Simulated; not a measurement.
Cost and result up the ladder for Ag(pzH)Me (C4H7AgN2) (14 atoms). Total charge 0; singlet. Geometry: PBE-D4/def2-SVP.

Cartesian coordinates in Å:
```
Ag -1.276 0.997 0.166
N 0.391 -0.392 0.069
C 0.820 -1.354 0.903
C 1.970 -1.991 0.382
C 2.215 -1.349 -0.831
N 1.247 -0.406 -0.970
H 0.279 -1.542 1.837
H 2.546 -2.808 0.827
H 2.991 -1.491 -1.590
H 1.106 0.257 -1.735
C -2.848 2.331 0.224
H -3.532 2.175 -0.636
H -2.481 3.378 0.193
H -3.430 2.195 1.159
```

The program on 4 threads of Intel Xeon on a shared host. Times are rough, and most runs start from the orbitals of an earlier one. CAM-B3LYP-D4/def2-TZVP serves as the yardstick here, not as an exact answer. Differences are given only for rows in sets of like size (and for xTB, whose basis is part of the method), since another set adds its own error. Binding counts from free atoms at the same level (Ag doublet, N quartet, C triplet, H doublet; other spins of the atoms weren't run), without zero-point energy or a counterpoise term.

In the def2 sets Ag takes a core potential; there is no spin–orbit coupling. B3LYP takes the VWN-RPA correlation. Correlated methods freeze 6 core orbitals; core or outer-core shells of Ag are correlated, in sets that lack core-valence functions. The rows differ in basis, and correlated rows in double-zeta sets carry the largest basis error.

Correlated methods converge slowly with the basis, most of all in double-zeta sets.

| level | functions | wall time | binding energy per atom (eV) | difference from CAM-B3LYP-D4/def2-TZVP (eV) | remarks |
| --- | --- | --- | --- | --- | --- |
| PBE-D4/def2-SVP | 150 | 1.8 s | 4.30 | – | – |
| PBE0-D4/def2-SVP | 150 | 2.1 s | 4.17 | – | – |
| PBE-D4/def2-TZVP | 268 | 3.7 s | 4.25 | 0.15 | – |
| B3LYP-D4/def2-TZVP | 268 | 4.6 s | 4.09 | -0.01 | – |
| PBE-D4/def2-TZVPD | 325 | 4.9 s | 4.25 | 0.15 | – |
| r2SCAN-D4/def2-TZVP | 268 | 5.5 s | 4.10 | 0.00 | – |
| MP2/def2-TZVP | 268 | 6 s | 4.03 | -0.07 | test for broken spin undecided |
| PBE0-D4/def2-TZVP | 268 | 6 s | 4.12 | 0.02 | – |
| CAM-B3LYP-D4/def2-TZVP | 268 | 7 s | 4.10 | 0.00 | – |
| PBE0-D4/def2-TZVPD | 325 | 7 s | 4.12 | 0.02 | – |
| B97M-V/def2-TZVP (with forces) | 268 | 13 s | 4.07 | -0.03 | – |
| B97M-V/def2-TZVPD | 325 | 16 s | 4.07 | -0.02 | – |
| CCSD(T)/def2-SVP | 150 | 69 s | 3.89 | – | test for broken spin undecided |
